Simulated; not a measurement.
O4+, configuration [He] 2s2.

All-electron calculation, Dirac Kohn-Sham, AM05, spin-unpolarised, spherical densities, point nucleus. Program: a radial shooting solver on a logarithmic mesh with Libxc functionals.

Energy parts (eV):
part                     energy
total                 -1850.010
kinetic                1848.111
electron-nucleus      -4003.019
Hartree                 457.552
exchange-correlation   -152.654

Orbitals (lengths in bohr, moments of r in powers of bohr; r(max) is where P^2 peaks):
orbital  occ.  eigenvalue (eV)  r(max)  <1/r>  small-component weight
1s1/2       2        -616.8368  0.1295  7.630                7.73e-04
2s1/2       2        -102.2529  0.7856  1.565                1.29e-04
2p1/2       0         -88.8634  0.6717  1.491                1.18e-04
2p3/2       0         -88.7903  0.6724  1.489                1.18e-04

The highest occupied level is 2s1/2 at -102.25 eV. For comparison, the ionisation energy in NIST's Atomic Spectra Database is 113.90 eV (measured). In exact Kohn-Sham theory the highest level is minus the ionisation energy, but local and semilocal functionals leave it too shallow, through self-interaction and a potential that decays too fast; potentials with the right tail come closer.

Time and hardware: the run behind this took 0.06 s of wall time on one thread (processor not recorded).
